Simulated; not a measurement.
Np3+, 90 electrons, occupied as [Rn] 5f4 (the NIST ground configuration). Calculated with a radial shooting solver on a logarithmic mesh with Libxc functionals: scalar-relativistic Kohn-Sham, r2SCAN, spin-polarised, spherical densities, finite nucleus; open shells are filled with parallel spins first (spin-orbit coupling, left out, can overturn this in heavy ions); meta-GGA in the generalised Kohn-Sham scheme; Fermi nuclear charge, rms radius 5.7436 fm.

Local quantities along the radius. ELF = 1/(1 + alpha^2) is the electron localisation function; alpha = (tau - tau_W)/tau_unif compares the Pauli kinetic energy density with that of the uniform gas (summed over spins); -r V(r) is the screened charge that the Kohn-Sham potential of spin up presents (atomic units); r v_xc is r times the local exchange-correlation potential of spin up (hartree bohr, multiplicative part alone). tau is taken from the large components.

| r (bohr) | ELF | alpha | -r V(r) | r v_xc |
|---|---|---|---|---|
| 0.0009926 | 1.000 | 0.02084 | 92.41 | -0.1833 |
| 0.001345 | 0.999 | 0.02435 | 92.18 | -0.2170 |
| 0.001823 | 0.999 | 0.02975 | 91.86 | -0.2593 |
| 0.002471 | 0.999 | 0.03848 | 91.44 | -0.3106 |
| 0.003376 | 0.997 | 0.05409 | 90.85 | -0.3724 |
| 0.004575 | 0.993 | 0.08292 | 90.09 | -0.4407 |
| 0.0062 | 0.980 | 0.1428 | 89.10 | -0.5165 |
| 0.008403 | 0.927 | 0.2800 | 87.83 | -0.5990 |
| 0.01139 | 0.733 | 0.6033 | 86.14 | -0.6299 |
| 0.01543 | 0.420 | 1.175 | 83.91 | -0.5615 |
| 0.02092 | 0.349 | 1.366 | 81.31 | -0.6974 |
| 0.02835 | 0.569 | 0.8704 | 78.06 | -0.8740 |
| 0.03842 | 0.742 | 0.5899 | 74.06 | -1.044 |
| 0.05207 | 0.628 | 0.7692 | 69.19 | -1.083 |
| 0.07113 | 0.354 | 1.350 | 63.24 | -1.002 |
| 0.0964 | 0.540 | 0.9226 | 56.97 | -1.334 |
| 0.1307 | 0.701 | 0.6539 | 49.91 | -1.529 |
| 0.1771 | 0.371 | 1.301 | 42.16 | -1.297 |
| 0.24 | 0.478 | 1.045 | 34.63 | -1.584 |
| 0.3252 | 0.716 | 0.6294 | 27.35 | -1.852 |
| 0.4408 | 0.414 | 1.190 | 20.69 | -1.427 |
| 0.5974 | 0.441 | 1.127 | 15.50 | -1.476 |
| 0.8096 | 0.631 | 0.7643 | 11.27 | -1.613 |
| 1.097 | 0.397 | 1.232 | 7.967 | -1.440 |
| 1.487 | 0.537 | 0.9278 | 5.868 | -1.403 |
| 2.032 | 0.598 | 0.8198 | 4.558 | -1.185 |
| 2.753 | 0.230 | 1.830 | 3.622 | -0.5710 |
| 3.731 | 0.010 | 9.848 | 3.339 | -0.3357 |
| 5.057 | 0.000 | 116.6 | 3.110 | -0.1099 |

On this mesh the ELF has minima near r = 0.018, 0.071, 0.21, 0.51, 1.1 bohr, which separate the shells, and maxima near 0.038 (0.74), 0.13 (0.70), 0.33 (0.72), 0.81 (0.63), 1.7 (0.62).

Cost: the calculation behind this took 0.41 s on one thread of Arm Neoverse N1. The host was shared with other jobs, which can slow a run.
